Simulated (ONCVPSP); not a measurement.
## Pa: one change to an ONCV potential, before and after

ONCVPSP 4.0.1 input, shortened (lines: element, Z, core and valence counts, functional; n l f; lmax; l rc ep ncon nbas qcut; lloc lpopt rc5 dvloc0; l nproj debl; icmod fcfact rcfact), PBE, scalar-relativistic:

```
  Pa 91.00   12    6        4      upf
    1    0    2.00
    2    0    2.00
    2    1    6.00
    3    0    2.00
    3    1    6.00
    3    2   10.00
    4    0    2.00
    4    1    6.00
    4    2   10.00
    4    3   14.00
    5    0    2.00
    5    1    6.00
    5    2   10.00
    5    3    2.00
    6    0    2.00
    6    1    6.00
    6    2    2.00
    7    0    1.00
    3
    0    2.75    0.00    3    6    3.50
    1    2.30    0.00    3    6    6.60
    2    1.25    0.00    4    8   14.80
    3    1.95    0.00    5    9   10.30
    4    5    0.95    0.00
    0    2    0.80
    1    2    2.00
    2    3    2.80
    3    2    1.30
    3    2.75    1.05
```

All-electron outer shells of the reference configuration (PBE, scalar-relativistic, ld1.x):

```
shell  level (eV)  outermost node (bohr)  outermost maximum (bohr)
   5p     -196.14                   0.41                      0.71
   5d      -92.31                   0.43                      0.82
   6s      -44.83                   0.80                      1.39
   6p      -21.64                   0.91                      1.65
   7s       -3.84                   1.80                      3.58
   6d       -1.92                   1.10                      2.49
   5f       -1.58                   0.45                      1.11
```

Change: all radii but the core radius scaled by about 0.92 (s 2.54, p 2.12, d 1.16, f 1.80 bohr); local potential polynomial inside 0.88 bohr (lpopt 5, dvloc0 0 Ha).

Cutoffs: the cutoffs (Ha) at which the residual kinetic energy of the hardest occupied pseudo-wave falls to 1 and 0.1 mHa per electron; they do not see the model core or the augmentation charge, which bear on the density cutoff. Errors are all-electron minus pseudo energies relative to the spin-unpolarised reference configuration.

Q: How do hardness, ghosts and transferability respond?

A: The potential gets harder (40 Ha and 60 Ha → 58 Ha and 75 Ha); both files keep a bound ghost (p, s); the lowest positive-energy flag moves from s at 33.4 eV to s at 19.3 eV; the errors of the 3 common tests hardly move. A smaller radius makes the pseudo-wave follow the all-electron one further in, where it bends more sharply, so more plane waves are needed.

| quantity | base | changed |
| --- | --- | --- |
| cutoff, loose | 40 Ha | 58 Ha |
| cutoff, tight | 60 Ha | 75 Ha |
| loose cutoff by channel | s 3.0 Ha, p 14 Ha, d 40 Ha, f 36 Ha | s 4.7 Ha, p 14 Ha, d 58 Ha, f 39 Ha |
| bound ghosts | s, p | s, p |
| GHOST(+) flags under 300 eV | s at 33.4 eV | s at 19.3 eV |
| tests with a reliable result | 3 of 4 | 3 of 4 |
| error for 5d10 5f2 6s2 6p6 6d1 7s2, meV [ΔE -1.86 eV] | +0.5 | +0.7 |
| error for 5d10 5f2 6s2 6p6 6d1 7s1, meV [ΔE 4.73 eV] | -0.1 | -0.1 |
| error for 5d10 5f2 6s2 6p6 6d2 7s0, meV [ΔE 6.13 eV] | -4.1 | -4.4 |
| rms error of d²Exc/dni dnj with the model core, mHa | 3.00 | 2.89 |

 A true bound ghost makes a file unfit for plane-wave use even where its test errors are small: the radial tests pick states by their node count and pass the ghost by.

Time and hardware: of two timed runs behind this, the shorter took 8.9 s of wall time and the longer 9 s, on one thread (processor not recorded).
